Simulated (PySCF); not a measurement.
Trend along the halogens: MC molecules

r²SCAN with triple-zeta basis sets in PySCF, for the lowest determinant that a PBE0 search found; no spin–orbit coupling. De refers to high-spin ground-configuration atoms. A positive dipole means M(−)C(+).

| M | basis | state (unpaired electrons) | Re (Å) | ωe (cm⁻¹) | De (eV) | μ (D) |
| --- | --- | --- | --- | --- | --- | --- |
| F | def2-TZVPP | doublet (π ↑) | 1.278 | 1297 | 5.84 | -0.83 |
| Cl | def2-TZVPP | doublet (π ↑) | 1.654 | 869 | 4.40 | -1.55 |
| Br | def2-TZVPP | doublet (π ↑) | 1.825 | 725 | 3.78 | -1.52 |
| I | def2-TZVPP | doublet (π ↑) | 2.032 | 637 | 3.14 | -1.77 |
| At | x2c-TZVPPall | doublet (π ↑) | 2.127 | 601 | n/a | -1.95 |

The shortest bond is that of CF (1.278 Å), the longest that of AtC (2.127 Å).

The rows differ in basis set, which adds steps of its own.

Down a group the atoms grow and get heavier, so bonds lengthen and wavenumbers fall; this series shows no clear exception.

Spin–orbit coupling is left out, which matters for elements this heavy, above all for dissociation energies. States were picked by a PBE0 search and need not be the measured ground states.
